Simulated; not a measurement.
Q: Charge is removed step by step from the 1s1/2 level of the actinium ion Ac77+, starting from [Ne] 3s2. All-electron calculation, Dirac Kohn-Sham, PBEsol, spin-unpolarised, spherical densities, finite nucleus; Fermi nuclear charge, rms radius 5.6697 fm. Program: a radial shooting solver on a logarithmic mesh with Libxc functionals. At the starting occupation the eigenvalue is -114280 eV. Estimate the energy to remove one whole electron from this level, the eigenvalue at the end, and how far E(n) bends from a straight line.

A: Delta-SCF 115082 eV; final eigenvalue -115878 eV; the deviation from the straight line is -199.839 eV at 0.5 electron removed, the largest on the grid computed. Slater's transition state (half an electron removed) gives 115084 eV. Integrating minus the eigenvalue over the occupation (Janak's theorem) gives 115082 eV. The mean slope of the eigenvalue, de/dn, is 1600 eV per electron.

Cost: 11 timed runs behind this needed 0.06 s of wall time each, on one thread (processor not recorded).
